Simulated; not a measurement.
Task: The rutherfordium ion Rf30+ is in [Xe] 4f14 5d(3/2: 4, 5/2: 2). All-electron calculation, Dirac Kohn-Sham, BLYP, spin-unpolarised, spherical densities, finite nucleus; Fermi nuclear charge, rms radius of each element as measured or else 0.836 A^(1/3) + 0.57 fm. Program: a radial shooting solver on a logarithmic mesh with Libxc functionals. Sub-shells are occupied by j as written (lower j first in brackets). One electron is removed from 5p3/2, 5d3/2, 5d5/2, 5p1/2 in turn, with full relaxation. Which removal costs least, and what does each cost?

Result: 5d5/2 936.20 eV; 5d3/2 961.47 eV; 5p3/2 1099.4 eV; 5p1/2 1247.9 eV. The 5d5/2 electron leaves first.

Timing: 5 timed runs behind this took 0.19 to 0.2 s of wall time each (median 0.19 s), on one thread (processor not recorded).
